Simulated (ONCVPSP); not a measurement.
# Building the ONCV potential for Pb (BLYP, fully relativistic).

```
Element                 : lead
Generator               : ONCVPSP 4.0.1
Type                    : optimised norm-conserving Vanderbilt (ONCV)
Functional              : BLYP
Relativity              : fully relativistic
Frozen core             : [Xe] 4f14
Valence charge          : 14
Reference configuration : 5d10 6s2 (charge +2)
Partial waves           : 6s: rc 2.05 bohr, ncon 4, nbas 9, qcut 2.7 1/bohr, 2 projectors, debl 3 Ha; p scattering state at 0.06 Ha: rc 1.75 bohr, ncon 4, nbas 8, qcut 5.6 1/bohr, 2 projectors, debl 2.3 Ha; 5d: rc 1.45 bohr, ncon 5, nbas 10, qcut 11 1/bohr, 2 projectors, debl 3.2 Ha
Local potential         : polynomial inside 1.15 bohr (lpopt 5, dvloc0 0 Ha)
Core correction         : polynomial model core, fcfact 0.45
```

Open shells are filled in proportion to 2j + 1.

All-electron outer shells of the reference configuration (BLYP, scalar-relativistic, ld1.x):

```
shell  level (eV)  outermost node (bohr)  outermost maximum (bohr)
   5p     -102.42                   0.49                      0.88
   5d      -37.63                   0.52                      1.07
   6s      -27.45                   1.01                      1.93
```

(1) Is a potential produced?

Results:

(1) No. ONCVPSP 4.0.1 stopped with "ERROR pspot: first pseudo wave function has node, program will stop": the optimised pseudo-wave of the first projector has a node, so the radial equation cannot be inverted for a potential. It happened in the p channel.

The ONCVPSP run behind this lasted 0.8 s of wall time on one thread (processor not recorded).
